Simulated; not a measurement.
One start relaxed at several levels (unnamed code in def2-TZVP; correlated levels with the program's default frozen cores; r2SCANh unrestricted, CAM-B3LYP unrestricted, MP2 restricted, CCSD(T) restricted): CH3 (charge +1), multiplicity 1.

```xyz
4

C      0.0034     0.0380    -0.0070
H      1.0873    -0.2132    -0.0312
H     -0.7225    -0.8540     0.0259
H     -0.3683     1.0292     0.0123
```
Charge +1, spin multiplicity 1.

MP2 started from a stationary point reached with r2SCANh/def2-TZVP; CCSD(T) started from a stationary point reached with r2SCANh/def2-TZVP. Bonds are judged by distance (1.2 times the sum of covalent radii, 1.32 for bridging hydrogen, 1.5 where pieces are held stiffly; atoms across a flat four-ring of two O, N, S or halogen bridges, and doubly bridged s-block atoms, are not joined).

```csv
level,first stationary point,lowering from it (kcal/mol),final structure,point group,C–H bonds (Å),lowest mode (cm⁻¹),"rough cost (core-s, shared machine)"
r2SCANh,minimum,0.0,same bonds,D3h,1.090,1414,20
CAM-B3LYP,minimum,0.0,same bonds,D3h,1.092,1412,20
MP2,minimum,0.0,same bonds,D3h,1.089,1443,5 (from a pre-relaxed start)
CCSD(T),minimum,0.0,same bonds,D3h,1.093,1423,30 (from a pre-relaxed start)
```

No other multiplicity that converged ends lower.
r2SCANh, CAM-B3LYP: At the end point <S²> = 0.00.
